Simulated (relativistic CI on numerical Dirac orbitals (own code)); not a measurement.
Radial Dirac CI calculation of Sb²²⁺.

Command:

```sh
python run_levels.py task.json out
```

Input:

```
atom Sb  Z=51  charge=22  electrons=29
nucleus A=121  rms_radius_fm=4.6802
hamiltonian dirac-coulomb  breit=on  qed=on  c_scale=1
orbitals kli  potential=per-configuration
slater_scale 0.6
correlation none
mixing on
grid step=0.04 r_max=13.2
scf mixing=0.4 start=green max_iterations=150 tolerance=2e-08 node_fill=0.05
configurations
  [Ar] 3d10 4s
  [Ar] 3d10 4p
  [Ar] 3d10 4d
  [Ar] 3d10 4f
  [Ar] 3d10 5s
end
```

Output:

```
SCF 1: [Ar] 3d10 4s
 iter      energy (Ha)   residual   last orbital (Ha)
    1     -6165.805721   5.48e+00    -38.36742
    2     -6238.955875   2.93e+00    -31.93411
    3     -6266.166584   2.48e-01    -25.75630
    4     -6266.480845   1.99e-01    -25.82808
    5     -6266.600618   4.65e-03    -25.43864
    6     -6266.600660   3.91e-04    -25.43381
    7     -6266.600697   1.64e-04    -25.43193
    8     -6266.600703   4.64e-06    -25.43211
    9     -6266.600703   2.16e-06    -25.43210
   10     -6266.600703   6.77e-09    -25.43210
SCF 2: [Ar] 3d10 4p
 iter      energy (Ha)   residual   last orbital (Ha)
    1     -6163.168109   5.49e+00    -36.24913
    2     -6236.823709   2.93e+00    -29.65872
    3     -6264.113614   2.48e-01    -23.52909
    4     -6264.435454   1.96e-01    -23.60543
    5     -6264.549486   4.24e-03    -23.22444
    6     -6264.549488   4.34e-04    -23.22041
    7     -6264.549530   1.56e-04    -23.21851
    8     -6264.549537   6.21e-06    -23.21865
    9     -6264.549537   2.30e-06    -23.21865
   10     -6264.549537   7.33e-10    -23.21864
SCF 3: [Ar] 3d10 4d
 iter      energy (Ha)   residual   last orbital (Ha)
    1     -6159.149271   5.50e+00    -33.84364
    2     -6233.621976   2.94e+00    -26.81147
    3     -6261.073705   2.50e-01    -20.58083
    4     -6261.408167   1.94e-01    -20.69792
    5     -6261.517209   4.11e-03    -20.32054
    6     -6261.517181   5.48e-04    -20.31613
    7     -6261.517239   1.67e-04    -20.31421
    8     -6261.517248   6.65e-06    -20.31438
      ... 12 steps not shown
SCF 5: [Ar] 3d10 5s
 iter      energy (Ha)   residual   last orbital (Ha)
    1     -6157.687027   5.48e+00    -19.98531
    2     -6228.920099   2.93e+00    -17.35966
    3     -6255.462362   2.43e-01    -14.81732
    4     -6255.864004   7.22e-02    -14.84384
    5     -6255.865359   9.03e-03    -14.69652
    6     -6255.866119   2.17e-03    -14.70355
    7     -6255.866302   5.80e-05    -14.70523
    8     -6255.866298   9.83e-06    -14.70523
    9     -6255.866298   1.76e-06    -14.70524
   10     -6255.866298   2.54e-08    -14.70524
   11     -6255.866298   8.56e-09    -14.70524
orbital energies (Ha): 2p1/2 -182.9047  2p3/2 -173.6422  3s -56.6015  3p1/2 -52.1840  3p3/2 -50.4112  3d3/2 -42.7105  3d5/2 -42.3351  4s -25.4321
configuration averages (Ha): Dirac-Coulomb, Breit, QED
  4s                           -6266.600703    4.639987    3.152845
  4p                           -6264.549537    4.642396    3.143617
  4d                           -6261.517247    4.632694    3.142999
  4f                           -6258.510349    4.627924    3.143181
  5s                           -6255.866298    4.632710    3.147477
levels: no., configuration, term, J, E (cm-1), weight
   1 4s                     2S   1/2              0.0  1.00
   2 4p                     2P*  1/2         378445.1  1.00
   3 4p                     2P*  3/2         483887.2  1.00
   4 4d                     2D   3/2        1099857.4  1.00
   5 4d                     2D   5/2        1120065.8  1.00
   6 4f                     2F*  5/2        1769662.0  1.00
   7 4f                     2F*  7/2        1771846.9  1.00
   8 5s                     2S   1/2        2353263.0  1.00
lowest total energy -6258.808142 Ha
end: converged
```

Against the reference input this run has: end of the grid at 13.2 bohr, Slater scale 0.6, grid step 0.04. The reference run ends at -6258.808621 Ha with Breit and QED terms.
